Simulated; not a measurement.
The cluster NaC4⁺, relaxed as a singlet with RKS r2SCAN-D4/def2-SVP, starting from the GFN1-xTB geometry. Force threshold 0.02 eV/Å.

The restricted singlet is unstable towards broken spin symmetry in Hartree–Fock (as tested in another run); at r2SCAN-D4/def2-SVP this wasn't settled. An occupied level of the charge 1 singlet lies above an empty one (by up to 0.01 eV), so this SCF solution is probably not the lowest. Another isomer (singlet) lies 0.47 eV lower at PBE0-D4/def2-TZVP; other spin states weren't run for this one.

Start:

| atom | x (Å) | y (Å) | z (Å) |
| --- | --- | --- | --- |
| Na1 | 0.901 | 1.550 | 0.601 |
| C2 | -0.355 | -1.022 | 0.313 |
| C3 | -0.524 | -0.458 | -0.886 |
| C4 | 0.186 | -0.700 | 1.400 |
| C5 | -0.209 | 0.630 | -1.428 |

| step | energy (eV) | largest force component (eV/Å) | SCF passes |
| --- | --- | --- | --- |
| 1 | -8539.7661 | 3.100 | 31 |
| 2 | -8540.0497 | 0.798 | 37 |
| 3 | -8540.0983 | 0.115 | 38 |
| 4 | -8540.1025 | 0.066 | 36 |
| 5 | -8540.1075 | 0.074 | 37 |
| 6 | -8540.1125 | 0.061 | 37 |
| 7 | -8540.1131 | 0.075 | 37 |
| 8 | -8540.1217 | 0.135 | 38 |
| 9 | -8540.1392 | 0.256 | 37 |
| 10 | -8540.1906 | 0.435 | 39 |
| 11 | -8540.2690 | 0.547 | 40 |
| 12 | -8540.3760 | 0.670 | 39 |
| 13 | -8540.5080 | 0.512 | 45 |
| 14 | -8540.6154 | 0.497 | 44 |
| 15 | -8540.6962 | 0.564 | 42 |
| 16 | -8540.7791 | 1.030 | 50 |
| 17 | -8540.8565 | 0.670 | 48 |
| 18 | -8540.9455 | 0.378 | 61 |
| 19 | -8540.9886 | 0.178 | 106 |
| 20 | -8540.9975 | 0.251 | 130 |
| 21 (rejected) | -8540.9889 | 0.403 | 67 |
| 22 | -8541.0076 | 0.068 | 68 |
| 23 | -8541.0080 | 0.015 | 63 |

Force components are those of the run's own axes.

End:

```xyz
5

Na    1.1034    3.2069   -0.9580
C    -0.5216   -1.4100    0.3168
C    -0.0893   -0.2147    0.0222
C    -0.8177   -2.5515    0.9317
C     0.3252    0.9693   -0.3127
```

Bonds lost: Na1–C4 (atoms count from 1).

No frequencies were taken in this run, so the end may be a saddle point.

Run time 12 s (4 threads of AMD EPYC 9R45 on a shared host).
